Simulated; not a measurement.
The rutherfordium ion Rf+, 103 electrons, occupied as [Rn] 5f14 6d1 7s2 (the NIST ground configuration). Calculated with a radial shooting solver on a logarithmic mesh with Libxc functionals: Dirac Kohn-Sham, PBE, spin-unpolarised, spherical densities, point nucleus; open shells are shared between the two j in proportion to 2j + 1; speed of light set to 205.554 atomic units (1.5 times the physical value, a model run).

Spin-orbit splittings of the eigenvalues, e(l+1/2) - e(l-1/2), with zeta = 2 splitting/(2l+1) and mean radii in bohr:

| shell | occ. | splitting (eV) | zeta (eV) | <r> j=l-1/2 | <r> j=l+1/2 |
|---|---|---|---|---|---|
| 2p | 6 | 2415 | 1610 | 0.04513 | 0.04991 |
| 3p | 6 | 566.7 | 377.8 | 0.1298 | 0.1381 |
| 3d | 10 | 137.7 | 55.09 | 0.1187 | 0.1213 |
| 4p | 6 | 155.8 | 103.9 | 0.2885 | 0.3039 |
| 4d | 10 | 35.22 | 14.09 | 0.2964 | 0.3012 |
| 4f | 14 | 10.71 | 3.060 | 0.2815 | 0.2839 |
| 5p | 6 | 41.30 | 27.53 | 0.6004 | 0.6331 |
| 5d | 10 | 7.973 | 3.189 | 0.6836 | 0.6955 |
| 5f | 14 | 1.451 | 0.4147 | 0.8977 | 0.9091 |
| 6p | 6 | 6.362 | 4.241 | 1.439 | 1.544 |
| 6d | 1 | 0.5432 | 0.2173 | 2.293 | 2.361 |

The run behind this needed 0.25 s of wall time on one thread (processor not recorded).
